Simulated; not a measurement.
Results of a calculation; reference values are marked as such.
Exchange energies: the exact (Fock) value of the Kohn-Sham orbitals and density-functional approximations, as 100 (|E| - |E exact|)/|E exact|, negative where the magnitude is too small. Species: Yb+ [Xe] 4f14 6s1; Rn [Rn]; Zn2+ [Ar] 3d10. Level of theory: non-relativistic Kohn-Sham, exchange-only PBE, spin-polarised, spherical densities, point nucleus (a radial shooting solver on a logarithmic mesh with Libxc functionals). Every spin shell is full or empty, so the densities are truly spherical. Functionals are evaluated on that one density, not self-consistently.

[
 {"functional": "exact (hartree)", "Yb+": "-275.641", "Rn": "-387.297", "Zn2+": "-69.1016"},
 {"functional": "LDA", "Yb+": "-3.79", "Rn": "-3.72", "Zn2+": "-5.75"},
 {"functional": "PBEsol", "Yb+": "-1.64", "Rn": "-1.79", "Zn2+": "-2.45"},
 {"functional": "PW91", "Yb+": "+0.32", "Rn": "0.00", "Zn2+": "+0.27"},
 {"functional": "PW86", "Yb+": "-0.05", "Rn": "-0.45", "Zn2+": "+0.40"},
 {"functional": "WC", "Yb+": "-0.39", "Rn": "-0.64", "Zn2+": "-0.81"},
 {"functional": "revTPSS", "Yb+": "-0.65", "Rn": "-0.93", "Zn2+": "-0.50"},
 {"functional": "r2SCAN", "Yb+": "+0.05", "Rn": "-0.22", "Zn2+": "+0.17"},
 {"functional": "MS2", "Yb+": "-0.40", "Rn": "-0.70", "Zn2+": "-0.14"}
]

Time and hardware: 3 timed runs behind this took 0.23 to 0.43 s of wall time each, on one thread of Arm Neoverse N1. The hosts were shared with other jobs.
